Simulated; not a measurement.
Trend from Ac to Lr: ionisation energy by Delta-SCF between NIST ground configurations, and size. Method: scalar-relativistic Kohn-Sham, PBE, spin-unpolarised, spherical densities, point nucleus; computed with a radial shooting solver on a logarithmic mesh with Libxc functionals.

species,configuration,IE (eV),NIST (eV),kind,outermost,<r> outermost (bohr),r at 0.001 e/bohr^3 (bohr)
Ac,[Rn] 6d1 7s2,5.124,5.380,exp.,7s,4.34,5.54
Th,[Rn] 6d2 7s2,6.201,6.307,exp.,7s,4.06,5.46
Pa,[Rn] 5f2 6d1 7s2,5.382,5.9,semi-emp.,7s,4.14,5.42
U,[Rn] 5f3 6d1 7s2,5.398,6.194,exp.,7s,4.06,5.37
Np,[Rn] 5f4 6d1 7s2,6.817,6.266,exp.,7s,4.00,5.32
Pu,[Rn] 5f6 7s2,6.327,6.026,exp.,7s,4.13,5.23
Am,[Rn] 5f7 7s2,6.392,5.974,exp.,7s,4.08,5.19
Cm,[Rn] 5f7 6d1 7s2,5.200,5.992,exp.,7s,3.83,5.21
Bk,[Rn] 5f9 7s2,6.525,6.198,exp.,7s,3.98,5.11
Cf,[Rn] 5f10 7s2,6.593,6.282,exp.,7s,3.94,5.07
Es,[Rn] 5f11 7s2,6.664,6.368,exp.,7s,3.89,5.04
Fm,[Rn] 5f12 7s2,6.735,6.5,semi-emp.,7s,3.85,5.01
Md,[Rn] 5f13 7s2,6.809,6.6,semi-emp.,7s,3.81,4.98
No,[Rn] 5f14 7s2,6.885,6.626,exp.,7s,3.76,4.95
Lr,[Rn] 5f14 7s2 7p1,3.862,4.96,exp.,7p,5.22,5.27

Reference values: NIST Atomic Spectra Database (exp. = measured, semi-emp. = semi-empirical, theory = theoretical value adopted there). Spin polarisation and multiplet splitting are left out, so open shells lie too high by an amount that depends on their filling. Spin-orbit splitting is averaged out at the scalar-relativistic level.

Beside tabulated values, note that spin-unpolarised runs miss the spin-polarisation part of the exchange energy of open shells, and scalar-relativistic runs lack spin-orbit coupling.

Cost: 30 timed runs behind this needed 0.14 to 0.18 s of wall time each (median 0.16 s), on one thread (processor not recorded).
